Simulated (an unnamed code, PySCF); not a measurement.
Pair of molecules: HF (SMILES F) (first 2 atoms) with H4OSi (SMILES O[SiH3]); geometry from B3LYP-D3(BJ)/def2-TZVP, rigid monomers moved along the line of their centres of mass till H2···O3 is 1.53 Å.
(charge 0, multiplicity 1):
| atom | x (Å) | y (Å) | z (Å) |
|---|---|---|---|
| F | 1.0115 | -1.0279 | 0.1895 |
| H | 0.8410 | -0.8343 | 1.0964 |
| O | 0.5745 | -0.5342 | 2.5716 |
| Si | -0.6287 | 0.4889 | 3.1191 |
| H | 1.1273 | -0.9913 | 3.2112 |
| H | -1.5995 | -0.2592 | 3.9484 |
| H | -1.2651 | 1.0131 | 1.8994 |
| H | -0.0425 | 1.5811 | 3.9275 |

Monomers are frozen at their geometry in the pair; levels with a basis set take the counterpoise correction. Rows marked so take none.

Correlated levels freeze the cores. CBS(a, b) extrapolates the correlation energy as X⁻³ and adds the Hartree–Fock energy of set b. Rows in STO-3G carry no dispersion term and start afresh at each structure.

Programs: unnamed code (Gaussian basis) for Hartree–Fock, density functionals and correlated methods; PySCF for STO-3G rows. Values without a source in brackets are computed.

**Question.** Estimate the interaction energy that HF/STO-3G (no counterpoise) returns for this input.

**Answer.** -9.5 kcal/mol

**Question.** What interaction energy does MP2/CBS(aug-cc-pV(D+d)Z, aug-cc-pV(T+d)Z) + ΔCCSD(T)/aug-cc-pV(D+d)Z give?

**Answer.** -7.0 kcal/mol

**Question.** Estimate the interaction energy that MP2/aug-cc-pV(D+d)Z returns for this input.

**Answer.** -5.8 kcal/mol

The unnamed code is a first-principles code.
